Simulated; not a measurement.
Fl I, 114 electrons, occupied as [Rn] 5f14 6d10 7s2 7p2 (a chosen configuration; the ground configuration is not known). Calculated with a radial shooting solver on a logarithmic mesh with Libxc functionals: scalar-relativistic Kohn-Sham, PBE, spin-polarised, spherical densities, point nucleus; open shells are filled with parallel spins first (spin-orbit coupling, left out, can overturn this in heavy ions).

Local quantities along the radius. ELF = 1/(1 + alpha^2) is the electron localisation function; alpha = (tau - tau_W)/tau_unif compares the Pauli kinetic energy density with that of the uniform gas (summed over spins). tau is taken from the large components.

```
   r/bohr * ELF (the largest magnitude, 1, reaches the edge; | marks zero)
0.0005166 |                                                      *
0.0006111 |                                                      *
0.0007172 |                                                      *
0.0008416 |                                                      *
0.0009876 |                                                      *
 0.001168 |                                                      *
 0.001371 |                                                      *
 0.001609 |                                                      *
 0.001888 |                                                      *
 0.002233 |                                                      *
 0.002621 |                                                      *
 0.003076 |                                                      *
 0.003609 |                                                     *
  0.00427 |                                                     *
 0.005011 |                                                    *
  0.00588 |                                                 *
   0.0069 |                                            *
 0.008162 |                                    *
 0.009579 |                          *
  0.01124 |                   *
  0.01319 |                 *
   0.0156 |                    *
  0.01831 |                           *
  0.02149 |                                   *
  0.02522 |                                        *
  0.02983 |                                         *
  0.03501 |                                     *
  0.04108 |                             *
  0.04821 |                    *
  0.05703 |                   *
  0.06692 |                         *
  0.07853 |                                  *
  0.09216 |                                     *
    0.109 |                                *
   0.1279 |                      *
   0.1501 |                  *
   0.1762 |                          *
   0.2084 |                                    *
   0.2446 |                                     *
    0.287 |                            *
   0.3368 |                *
   0.3984 |                    *
   0.4676 |                                *
   0.5487 |                                  *
   0.6439 |                              *
   0.7617 |                        *
   0.8939 |                       *
    1.049 |                           *
    1.231 |                              *
    1.456 |                             *
    1.709 |                           *
    2.005 |                         *
    2.353 |                       *
    2.784 |                     *
    3.267 |                      *
    3.834 |                       *
    4.499 |                      *
    5.322 |                  *
    6.245 |           *
    7.329 |    *
      8.6 | *
    10.17 *
    11.94 *
```

On this mesh the ELF has minima near r = 0.013, 0.057, 0.15, 0.34, 0.89 bohr, which separate the shells, and maxima near 0.030 (0.76), 0.092 (0.69), 0.24 (0.69), 0.55 (0.64), 1.2 (0.56), 3.8 (0.43).

Self-consistent cycle (total energy in hartree, residual of the potential): 1: -49437.65480, 2e+01; 2: -49440.87610, 1e+01; 3: -49437.02850, 2e+00; 4: -49435.87568, 2e-01; 5: -49435.88616, 2e-02; 6: -49435.89544, 4e-03; 7: -49435.89601, 5e-04; 8: -49435.89608, 4e-04; 9: -49435.89608, 2e-05; 10: -49435.89608, 6e-05; 11: -49435.89608, 3e-06; 12: -49435.89608, 1e-07; 13: -49435.89608, 7e-08; 14: -49435.89608, 3e-09.

Timing: the calculation behind this took 3 s of wall time on one thread (processor not recorded).
